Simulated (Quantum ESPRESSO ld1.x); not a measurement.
Results of a calculation; reference values are marked as such.
At+, 84 electrons, occupied as [Hg] 6p4. Code: ld1.x of Quantum ESPRESSO 7.5. Model: Dirac Kohn-Sham, PBE, spin-unpolarised, spherical densities, point nucleus; open shells are shared between the two j in proportion to 2j + 1.

Spin-orbit splittings of the eigenvalues, e(l+1/2) - e(l-1/2), with zeta = 2 splitting/(2l+1) and mean radii in bohr:

| shell | occ. | splitting (eV) | zeta (eV) | <r> j=l-1/2 | <r> j=l+1/2 |
|---|---|---|---|---|---|
| 2p | 6 | 2601 | 1734 | 0.05196 | 0.06126 |
| 3p | 6 | 586.3 | 390.9 | 0.1559 | 0.1728 |
| 3d | 10 | 123.2 | 49.30 | 0.1498 | 0.1549 |
| 4p | 6 | 146.4 | 97.61 | 0.3632 | 0.3983 |
| 4d | 10 | 27.29 | 10.92 | 0.4000 | 0.4110 |
| 4f | 14 | 6.493 | 1.855 | 0.4149 | 0.4208 |
| 5p | 6 | 29.81 | 19.88 | 0.8348 | 0.9204 |
| 5d | 10 | 3.921 | 1.568 | 1.101 | 1.138 |
| 6p | 4 | 3.359 | 2.239 | 2.270 | 2.567 |

Time and hardware: the calculation behind this took 1.6 s (wall time) on one thread (processor not recorded).
